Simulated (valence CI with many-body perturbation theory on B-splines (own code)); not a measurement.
Values are calculated unless marked as measured or tabulated.
# Fr74+: what the settings do

Level of theory: relativistic CI+MBPT: three valence electrons over a frozen Dirac-Fock core [Ne], a basis of 6 s, 6 p, 5 d, 3 f, 1 g functions for each j, with the one-electron correlation potential Σ1 (screened to all orders), the two-electron term Σ2, the three-electron term Σ3, Breit, model QED; selected single and double excitations, second order for the rest, scaled by the run's own slope (own B-spline code, finite nucleus).

No measured spectrum was set against this ion. As an estimate, large intervals hold to a few tenths of a per cent, small ones and those within an open d or f shell to about a per cent.

The reference run has the lowest level (3s^2 3p1/2) J=1/2 and an ionisation energy of 10070.3 eV. Its largest variational space holds 2829 state functions.

Levels are named by their leading jj configuration (3d3/2^4 stands for four electrons in 3d with j = 3/2), which in mixed levels can hold well under half, so a name can repeat and another be missing. Letters in brackets count levels of one name in rising energy.

Changed runs:
A. Breit term on → off
B. size limit of the variational space 10000 → 3000; second order for the rest on → off
C. natural orbitals for correlation on → off
D. correlating orbitals by l 3 3 3 2 1 → 0 0 0 0 0 (bad on purpose)

Excitation energies of the reference run in cm⁻¹, and shifts in cm⁻¹:

```tsv
Level	Reference	A	B	C	D
(3s 3p1/2^2) J=1/2	1774910	-63893	0	-36	+97
(3s^2 3p3/2) J=3/2	6432710	+73043	0	-669	-755
(3s 3p1/2 3p3/2) J=3/2 [a]	7892800	+11943	+0.1	-1633	-2140
(3s 3p1/2 3p3/2) J=5/2	8078770	+22639	+0.1	-1062	-1162
(3s 3p1/2 3p3/2) J=3/2 [b]	8261740	+30249	+0.1	-755	-685
(3s 3p1/2 3p3/2) J=1/2	8381220	+10727	+0.3	-455	-182
(3s^2 3d3/2) J=3/2	8778810	+67724	+0.3	+420	+1512
(3s 3p1/2 3d3/2) J=3/2 [a]	9945690	-2351	0	-1317	-1370
(3s^2 3d5/2) J=5/2	10062600	+114807	+0.2	-264	+448
(3p1/2^2 3p3/2) J=3/2	10090900	-12812	0	-861	-673
(3s 3p1/2 3d3/2) J=5/2	10162800	+30130	+0.1	-861	-449
(3s 3p1/2 3d3/2) J=1/2	10436100	+17099	+0.1	-59	+900
Ionisation energy (eV)	10070.3	+18.3	0	-0.37	-0.49
```

Cost: 5 timed runs behind this took 3.9 to 8.2 s of wall time each (median 7.6 s), on one thread of Intel Xeon Platinum 8488C (Sapphire Rapids). The hosts were shared, so the times are rough.
